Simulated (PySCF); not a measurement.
Mean harmonic wavenumber (cm⁻¹) of eight silicon and germanium compounds: PBE-D3(BJ) beside B3LYP-D3(BJ), computed with PySCF for isolated molecules in the bases named; differences from unrounded values. The eight are the first of their class met in an unordered collection, after screening for sound electronic states; none was chosen by its value. Each level has its own optimised geometry.

```tsv
molecule	basis	B3LYP-D3(BJ)	PBE-D3(BJ)	difference
C₃H₁₂OSi₂, SMILES CC[SiH2]C[SiH2]O	def2-SVP	1285	?	?
C4H11NSi, SMILES CNC1([SiH3])CC1	def2-SVP	1375	1336	-39
disilanyl(fluoro)silane (FH₇Si₃), SMILES F[SiH2][SiH2][SiH3]	def2-SVP	1006	?	?
C2H4F2Si, SMILES C=C(F)[SiH2]F	def2-SVP	1140	1105	-36
Si(OH)2(PH2)2 (H6O2P2Si), SMILES O[Si](O)(P)P	def2-SVP	1046	1015	-31
CH7NSi2, SMILES C1N[SiH2][SiH2]1	def2-SVP	1255	1218	-38
C4H10OSi, SMILES C(C([SiH2]O)=C)C	def2-SVP	1358	1320	-38
C₃H₅ClOSi, SMILES C#CC[Si@@H](O)Cl	def2-SVP	1158	?	?
```

**Question.** What belongs in the gaps? (Estimate from the structure and the level; the computed values follow.)

**Answer.** 
- C₃H₁₂OSi₂, SMILES CC[SiH2]C[SiH2]O, PBE-D3(BJ): 1251
- C₃H₁₂OSi₂, SMILES CC[SiH2]C[SiH2]O, difference: -35
- C₃H₅ClOSi, SMILES C#CC[Si@@H](O)Cl, PBE-D3(BJ): 1125
- C₃H₅ClOSi, SMILES C#CC[Si@@H](O)Cl, difference: -34
- disilanyl(fluoro)silane (FH₇Si₃), SMILES F[SiH2][SiH2][SiH3], PBE-D3(BJ): 973
- disilanyl(fluoro)silane (FH₇Si₃), SMILES F[SiH2][SiH2][SiH3], difference: -33

PBE-D3(BJ) lies below B3LYP-D3(BJ) in 8 and above it in 0 of the eight; the mean signed difference is -36 and the largest -39 cm⁻¹.
